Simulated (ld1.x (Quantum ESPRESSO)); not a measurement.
# Pseudopotential generation for praseodymium: ultrasoft, PBE, fully relativistic.

Pr (Z = 59), ultrasoft, made with ld1.x (Quantum ESPRESSO) 7.5 (PBE, fully relativistic). Core [Kr] 4d10 5s2, reference 4f3 5p6 5d0 6s2 6p0. Waves: 6s (bound): rcut 2.35, rcutus 3.10 bohr; 6s channel at 1.85 Ry: rcut 2.35, rcutus 3.10 bohr; 5p (bound): rcut 2.90, rcutus 3.55 bohr; 6p (bound, empty): rcut 2.90, rcutus 3.55 bohr; 5d (bound, empty): rcut 3.90, rcutus 4.15 bohr; 5d channel at 3.65 Ry: rcut 3.90, rcutus 4.15 bohr; 4f (bound): rcut 1.40, rcutus 1.70 bohr; 4f channel at 0.35 Ry: rcut 1.40, rcutus 1.70 bohr. Local part: all-electron potential smoothed inside 3.80 bohr (lloc = -1). Core correction: a·sin(br)/r model core inside 0.90 bohr. Augmentation charge: PSQ, inside the norm-conserving radii.

Open shells are filled in proportion to 2j + 1 (rel_dist='average').

(1) Does this generation succeed?

Answers

(1) No. ld1.x (Quantum ESPRESSO) 7.5 stopped with "chargeps: negative rho": the pseudo-density turned negative during the self-consistent test, most likely because a state had been found with a wrong node count and its wave set to zero before. Before that it printed "Warning: n=1, l=0 expected 0 nodes, found 1".

Timing: the run behind this lasted 1.2 s of wall time on one thread (processor not recorded).
